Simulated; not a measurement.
`FC(F)(F)C1=CC(C(F)(F)F)=[O+][Ga-]([F])([F])[O]1` + `C[CH2][Al]([F])[F]` → `C[CH2][Ga]([F])[F]` + `FC(F)(F)C1=CC(C(F)(F)F)=[O+][Al-]([F])([F])[O]1`  (redistribution)

Gas-phase electronic energies from the program, PBE0-D4/def2-TZVP geometries. CCSD(T)/CBS is the MP2 limit (def2-TZVPP, def2-QZVPP) plus CCSD(T) − MP2 in def2-TZVPP, frozen cores. DFT in def2-TZVPP. For Ga outer-core shells are correlated without core-valence functions, which leaves a few kJ/mol of doubt a bond. Scalar relativity is left out up to krypton. Each species was taken in one conformer, which may not be the lowest.

```csv
level,ΔE (kJ/mol)
LDA (SPW92),-112.9
HF/def2-TZVPP,-103.0
```

What does CCSD(T)/CBS give? (An estimate is asked.)

The calculation gave: -111.5 kJ/mol. The listed levels differ from it by -1.4, 8.5 kJ/mol.

Largest T1 diagnostic among the species: 0.015.

At CCSD(T), def2-SVP lies +19.6 kJ/mol from the extrapolated value and def2-TZVPP +11.0 kJ/mol. From BLYP to BHLYP (50 % exact exchange), in def2-TZVPP and without D4, ΔE moves by +4.4 kJ/mol.

CCSD(T)/CBS has its own doubt, a few kJ/mol and more with outer-core shells, so smaller differences from it don't rank the levels.

Wall-clock times of runs on species here: PBE0-D4/def2-TZVP vibrational analysis (2 runs), 89 s to 2.6 min each. They ran on 4 threads of Arm Neoverse V1 or Arm Neoverse V2. Shared hosts; development build.
